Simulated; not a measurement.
`CB1CN1` + H₂O → `OB1CN1` + CH₄ at 700 K and 1 bar (formal hydrolysis of a B–C bond).

Isolated molecules relaxed with PBE0-D4/def2-TZVP; ΔE leaves out vibrations. CBS: MP2 limit from def2 TZ/QZ plus the TZ coupled-cluster correction, frozen cores. This one scheme is used for every species. Each species was taken in one conformer, which may not be the lowest.

| species | CCSD(T)/CBS energy (Eh) | H − E (kJ/mol) | S (J/(mol·K)) |
| --- | --- | --- | --- |
| `CB1CN1` | -159.19868 | 279.2 | 394.8 |
| H₂O | -76.37941 | 80.5 | 218.4 |
| `OB1CN1` | -195.15150 | 213.5 | 361.3 |
| CH₄ | -40.46206 | 145.9 | 224.0 |

H − E and S are ideal-gas, rigid-rotor, harmonic terms from PBE0-D4/def2-TZVP, for one conformer and one mirror image of each species. 1 Eh = 2625.50 kJ/mol, R = 8.31446 J/(mol·K).

Q: By hand: ΔE, ΔH, ΔS and ΔG.

A: ΔE = (-195.15150) + (-40.46206) − (-159.19868) − (-76.37941) = -0.03547 Eh = -93.1 kJ/mol. Δ(H − E) = 213.5 + 145.9 − 279.2 − 80.5 = -0.3, so ΔH = -93.4 kJ/mol. ΔS = 361.3 + 224.0 − 394.8 − 218.4 = -27.9 J/(mol·K). ΔG = -93.4 − 700 × (-27.9)/1000 = -73.9 kJ/mol.

Q: By hand: the equilibrium constant, and the temperature at which ΔG would vanish if ΔH and ΔS stayed fixed.

A: log₁₀ K = −ΔG/(RT ln 10) = 5.5. ΔG = 0 at ΔH/ΔS = 3348 K, far beyond where these terms or the molecules hold.

ΔH outweighs TΔS. A doubt of 5 kJ/mol in ΔE shifts log₁₀ K by 0.4 here. Other conformers and mirror images would add mixing entropy, several J/(mol·K) or more a flexible species. These are equilibria of isolated gas molecules and say nothing of rates. Largest T1 diagnostic: 0.012 (customary marks: 0.02 for closed shells, 0.045 for open ones).

Wall times of runs on species here (3 to 10 atoms): PBE0-D4/def2-TZVP relaxation (4 runs), 0.8 to 64 s each; PBE0-D4/def2-TZVP vibrational analysis (4 runs), 0.8 s to 2 min each. They ran on 2 threads of Arm Neoverse V1 (where recorded). Some hosts were shared, and the program was a development build.
